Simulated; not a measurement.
Someone proposes this structure and relaxes it. BClH (intended: SMILES [BH]Cl), every atom displaced at random, sigma 0.10 A.

```xyz
3

B     -0.2560     0.4615     0.1867
Cl     1.4186    -0.1293    -0.0144
H     -1.1626    -0.3323    -0.1723
```
Charge 0, spin multiplicity 2.

The numbers are results of frozen-core CCSD(T)/def2-TZVP, unrestricted, not measurements.

After 5 energy evaluations the energy has fallen by 10.88 kJ/mol and the intended bonds are there. The end point (Cs): minimum.

Final geometry:
```xyz
3

B     -0.2380     0.3926     0.1583
Cl     1.4014    -0.1005    -0.0028
H     -1.1634    -0.2923    -0.1555
```

At the end point <S²> of the reference = 0.75. Bonds are judged by distance (1.2 times the sum of covalent radii, 1.32 for bridging hydrogen, 1.5 where pieces are held stiffly; atoms across a flat four-ring of two O, N, S or halogen bridges, and doubly bridged s-block atoms, are not joined).
